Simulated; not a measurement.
Exchange energies: the exact (Fock) value of the Kohn-Sham orbitals and density-functional approximations, in hartree. Species: Po4+ [Hg]; Fr+ [Rn]; Sr+ [Kr] 5s1. Calculated with a radial shooting solver on a logarithmic mesh with Libxc functionals: non-relativistic Kohn-Sham, PBE, spin-polarised, spherical densities, point nucleus. Every spin shell is full or empty, so the densities are truly spherical. Functionals are evaluated on that one density, not self-consistently.

| functional | Po4+ | Fr+ | Sr+ |
|---|---|---|---|
| exact | -372.051 | -394.255 | -101.776 |
| LDA | -358.11 | -379.64 | -96.244 |
| PBE | -370.71 | -392.75 | -101.34 |
| revPBE | -371.02 | -393.06 | -101.52 |
| RPBE | -371.14 | -393.18 | -101.59 |
| OPTX | -379.25 | -401.90 | -102.71 |
| B86b | -371.96 | -394.05 | -101.82 |
| G96 | -373.71 | -395.93 | -102.10 |
| EV93 | -370.06 | -391.95 | -101.69 |
| APBE | -372.85 | -394.98 | -102.18 |
| SCAN | -372.17 | -394.30 | -102.02 |
| MS2 | -369.50 | -391.47 | -101.31 |
| Tao-Mo | -368.88 | -390.82 | -101.06 |
| TASK | -365.39 | -387.21 | -99.317 |
| MVS | -372.28 | -394.39 | -101.81 |

Run times: 3 timed runs behind this needed 0.25 to 0.43 s of wall time each, on one thread (processor not recorded).
